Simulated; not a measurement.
The numbers below are computed, except where a source is named.
Charge is removed step by step from the 7s level of Fm, starting from [Rn] 5f12 7s2. Level of theory: scalar-relativistic Kohn-Sham, PBEsol, spin-unpolarised, spherical densities, point nucleus (a radial shooting solver on a logarithmic mesh with Libxc functionals).

removed (e),E - E(0) (eV),eigenvalue (eV),E minus straight line (eV)
0,0.000,-4.076,0.000
0.25,1.180,-5.380,-0.509
0.5,2.692,-6.733,-0.686
0.75,4.547,-8.127,-0.519
1,6.755,-9.558,0.000

Removing the whole electron costs 6.755 eV by Delta-SCF, against 4.076 eV from minus the eigenvalue at the starting occupation. Slater's transition state (half an electron removed) gives 6.733 eV. Integrating minus the eigenvalue over the occupation (Janak's theorem) gives 6.761 eV. In this scalar-relativistic scheme the density is built from large components alone, so the theorem holds only approximately. The mean slope of the eigenvalue, de/dn, is 5.48 eV per electron. Ionisation energy of Fm in the NIST Atomic Spectra Database: 6.5 eV (semi-empirical).

Beside tabulated values, note that spin-unpolarised runs miss the spin-polarisation part of the exchange energy of open shells, and scalar-relativistic runs lack spin-orbit coupling.

Time and hardware: 5 timed runs behind this took 0.18 s of wall time each, on one thread (processor not recorded).
